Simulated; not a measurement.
Values are calculated unless marked as measured or tabulated.
All-electron atom: the erbium ion Er3+ in [Kr] 4d10 4f11 5s2 5p5 6s1 (not the ground configuration). Level of theory: scalar-relativistic Kohn-Sham, PBE, spin-polarised, spherical densities, point nucleus; open shells are filled with parallel spins first (spin-orbit coupling, left out, can overturn this in heavy ions) (a radial shooting solver on a logarithmic mesh with Libxc functionals).

Local quantities along the radius. ELF = 1/(1 + alpha^2) is the electron localisation function; alpha = (tau - tau_W)/tau_unif compares the Pauli kinetic energy density with that of the uniform gas (summed over spins); 4 pi r^2 rho is in e/bohr; r v_xc is r times the local exchange-correlation potential of spin up (hartree bohr); s = |grad rho|/(2 (3 pi^2)^(1/3) rho^(4/3)) is the reduced gradient. tau is taken from the large components.

r (bohr),ELF,alpha,4 pi r^2 rho,r v_xc,s
0.001156,0.999,0.02406,6.712,-0.1314,0.8029
0.001345,0.999,0.02471,8.514,-0.1406,0.7485
0.001554,0.999,0.02555,10.62,-0.1510,0.7049
0.001809,0.999,0.02672,13.35,-0.1639,0.6663
0.002106,0.999,0.02826,16.69,-0.1788,0.6347
0.002432,0.999,0.03013,20.49,-0.1948,0.6106
0.002831,0.999,0.03267,25.26,-0.2138,0.5908
0.003295,0.999,0.03598,30.85,-0.2350,0.5764
0.003806,0.998,0.04007,36.94,-0.2570,0.5676
0.004431,0.998,0.04575,44.15,-0.2821,0.5632
0.005117,0.997,0.05294,51.62,-0.3077,0.5637
0.005957,0.996,0.06327,59.93,-0.3360,0.5692
0.006935,0.994,0.07777,68.33,-0.3653,0.5800
0.008009,0.991,0.09732,75.89,-0.3934,0.5951
0.009324,0.984,0.1275,82.86,-0.4224,0.6165
0.01085,0.971,0.1732,88.13,-0.4498,0.6428
0.01254,0.946,0.2397,91.03,-0.4732,0.6709
0.01459,0.891,0.3491,91.57,-0.4944,0.7005
0.01699,0.787,0.5197,89.70,-0.5112,0.7219
0.01962,0.637,0.7554,86.42,-0.5236,0.7217
0.02284,0.467,1.069,82.82,-0.5338,0.6809
0.02659,0.355,1.348,81.05,-0.5447,0.5862
0.03071,0.329,1.427,82.79,-0.5660,0.4624
0.03575,0.387,1.258,89.25,-0.6161,0.3451
0.04162,0.514,0.9722,99.80,-0.6918,0.2853
0.04806,0.643,0.7457,111.0,-0.7683,0.2869
0.05596,0.727,0.6125,120.1,-0.8370,0.3311
0.06514,0.740,0.5934,122.3,-0.8835,0.3974
0.07523,0.675,0.6936,116.6,-0.9029,0.4600
0.08758,0.525,0.9519,105.5,-0.9005,0.4910
0.1011,0.381,1.274,95.78,-0.8915,0.4428
0.1177,0.346,1.375,92.87,-0.9173,0.3153
0.1371,0.457,1.091,98.88,-1.019,0.2210
0.1583,0.621,0.7819,107.2,-1.134,0.2302
0.1843,0.725,0.6154,108.8,-1.215,0.3174
0.2146,0.713,0.6337,96.85,-1.223,0.4440
0.2478,0.555,0.8951,76.51,-1.164,0.5552
0.2885,0.303,1.515,57.19,-1.069,0.5367
0.3358,0.253,1.716,49.97,-1.065,0.3007
0.3878,0.435,1.139,53.76,-1.231,0.1607
0.4515,0.654,0.7270,59.49,-1.373,0.2092
0.5256,0.717,0.6289,57.80,-1.440,0.3303
0.607,0.665,0.7093,48.24,-1.415,0.4553
0.7067,0.524,0.9533,35.00,-1.326,0.5664
0.8227,0.379,1.281,24.14,-1.228,0.6071
0.9501,0.341,1.391,17.71,-1.178,0.5726
1.106,0.414,1.189,13.61,-1.172,0.5566
1.288,0.514,0.9733,10.35,-1.151,0.6418
1.487,0.528,0.9454,7.311,-1.080,0.8156
1.731,0.418,1.180,4.465,-0.9604,1.075
1.999,0.252,1.722,2.538,-0.8427,1.333
2.328,0.167,2.235,1.377,-0.7490,1.485
2.71,0.243,1.763,0.8063,-0.7058,1.524
3.129,0.515,0.9709,0.5030,-0.6452,1.761
3.643,0.816,0.4752,0.2763,-0.5324,2.455
4.241,0.941,0.2515,0.1227,-0.4855,3.835
4.898,0.976,0.1576,0.04365,-0.4566,6.419
5.702,0.986,0.1174,0.01037,-0.3491,12.30
6.638,0.988,0.1122,0.001630,-0.2095,26.59
7.666,0.981,0.1394,0.0001838,-0.1076,62.72

On this mesh the ELF has minima near r = 0.031, 0.12, 0.34, 0.95, 2.3 bohr, which separate the shells, and maxima near 0.065 (0.74), 0.18 (0.73), 0.53 (0.72), 1.5 (0.53).

The run behind this took 0.44 s (wall time) on one thread (processor not recorded).
